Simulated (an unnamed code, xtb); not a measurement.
**Relative energy of two structures of C3H6AgB**

We compare X, a singlet given by its coordinates, with Y, `C/C=C/[BH][Ag]`, a singlet. Both are isolated molecules in the gas phase, relaxed with PBE0-D3(BJ)/def2-SVP; the shapes shown needn't be the lowest conformers.

X (Å):

```xyz
11

C     0.6263    0.5501    0.7961
C     1.0598   -0.0417   -0.4795
C     1.8172   -1.1410   -0.6236
Ag   -1.4425   -0.1454    1.2874
B     0.7481   -0.0505    2.1852
H     0.5546    0.6524    3.1589
H     1.0774   -1.2098    2.3515
H     0.4248    1.6290    0.7144
H     0.7655    0.4953   -1.3911
H     2.1095   -1.4975   -1.6143
H     2.1704   -1.7064    0.2433
```

Close contacts (Å): C1–C2 1.47, C1–Ag4 2.24, C1–B5 1.52, C2–C3 1.34, Ag4–B5 2.37, C1–H8 1.10, C2–H9 1.10, C3–H10 1.09, C3–H11 1.09, B5–H6 1.22, B5–H7 1.22.

Y (Å):

```yaml
atoms:
  - { symbol: C, position_ang: [-0.5144, 2.2390, 0.2408] }
  - { symbol: C, position_ang: [-1.6467, 1.2757, 0.2758] }
  - { symbol: C, position_ang: [-1.6290, 0.0340, 0.8133] }
  - { symbol: Ag, position_ang: [-3.0120, -2.7914, 1.5601] }
  - { symbol: B, position_ang: [-2.8899, -0.8424, 0.7680] }
  - { symbol: H, position_ang: [-0.7900, 3.1781, 0.7503] }
  - { symbol: H, position_ang: [0.3906, 1.8333, 0.7144] }
  - { symbol: H, position_ang: [-0.2754, 2.5174, -0.7998] }
  - { symbol: H, position_ang: [-2.5845, 1.6186, -0.1831] }
  - { symbol: H, position_ang: [-0.6897, -0.3023, 1.2703] }
  - { symbol: H, position_ang: [-3.8877, -0.3898, 0.2426] }
```

Q: Estimate which is lower in electronic energy at CCSD(T)/def2-SVP + ΔMP2/def2-TZVPP, and by roughly how much.

A: Too close to call at this level: CCSD(T)/def2-SVP + ΔMP2/def2-TZVPP gives E(Y) − E(X) = +1.56 kcal/mol.

Level by level:

| level | geometry | E(Y) − E(X) (kcal/mol) | departure from the last row (kcal/mol) | job, with rough time for the two |
| --- | --- | --- | --- | --- |
| PBE0-D3(BJ)/def2-SVP | PBE0-D3(BJ)/def2-SVP | +1.25 | −0.31 | optimisation, 2.8 min |
| HF/def2-SVP | PBE0-D3(BJ)/def2-SVP | +3.42 | +1.86 | part of the CCSD(T) run |
| MP2/def2-SVP | PBE0-D3(BJ)/def2-SVP | +3.43 | +1.87 | part of the CCSD(T) run |
| CCSD(T)/def2-SVP | PBE0-D3(BJ)/def2-SVP | +2.59 | +1.04 | single point |
| CCSD(T)/def2-SVP + ΔMP2/def2-TZVPP | PBE0-D3(BJ)/def2-SVP | +1.56 |  | single point, 90 s |

The largest departure from CCSD(T)/def2-SVP + ΔMP2/def2-TZVPP is that of MP2/def2-SVP, 1.87 kcal/mol. Levels run at GFN2-xTB geometries aren't shown. The last row adds to CCSD(T) the change of the MP2 difference between the two basis sets, here −1.04 kcal/mol.

With harmonic frequencies from PBE0-D3(BJ)/def2-SVP (ideal gas, rigid rotor, one conformer each, 200 K, 1 atm): on the last row, ΔE + ΔZPE = +2.85 kcal/mol. A mode under 50 cm⁻¹ makes harmonic enthalpies and free energies unreliable, so none is given.

The correlated steps freeze 4 core orbitals; the last core shell of Ag is correlated, in a basis made for valence electrons. Atoms past krypton carry core potentials in the def2 sets and no spin–orbit term is included. Run with the unnamed code; the last row on 2 threads of Arm Neoverse V1 on a shared host.
